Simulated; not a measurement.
Reaction (substitution at a C–C bond): `FCC(=S)[SiH2]S` + `CCN` → `CCNCF` + `S=C[SiH2]S`

Computed with an electronic-structure code on PBE0-D4/def2-TZVP structures; ΔE is electronic, products minus reactants. CCSD(T)/CBS adds triple-zeta CCSD(T) − MP2 to the extrapolated MP2 energy (def2 sets, frozen cores). Each species was taken in one conformer, which may not be the lowest.

| species | MP2/def2-QZVPP energy (Eh) |
| --- | --- |
| `FCC(=S)[SiH2]S` | -1263.35353 |
| `CCN` | -134.93065 |
| `CCNCF` | -273.32732 |
| `S=C[SiH2]S` | -1124.95310 |

Task: Work out ΔE.

Result: ΔE = (-273.32732) + (-1124.95310) − (-1263.35353) − (-134.93065) = 0.00376 Eh = +2.4 kcal/mol. CCSD(T)/CBS gives +1.6 kcal/mol.

Largest T1 diagnostic among the species: 0.015.

The D4 term adds +1.4 kcal/mol with B3LYP and +0.7 kcal/mol with PBE0; it sums over pairs of atoms, weighted by their polarisabilities, and B3LYP, whose exchange is more repulsive, gets the larger term. In def2-TZVPP, CCSD(T) changes the Hartree–Fock value by +4.0 kcal/mol (the triples alone add +0.9 kcal/mol) and MP2 changes it by +5.0 kcal/mol.

B3LYP here is the variant with VWN-RPA as its local correlation; programs differ in this.

Wall-clock times of runs on species here (8 to 13 atoms): PBE0-D4/def2-TZVPP single point (4 runs), 1.2 to 4 s each; CCSD(T)/def2-TZVPP single point (4 runs), 19 s to 4.2 min each. They ran on 2 to 4 threads of various Arm Neoverse and Intel Xeon processors (where recorded). Some hosts were shared with other jobs. The program was a development build.
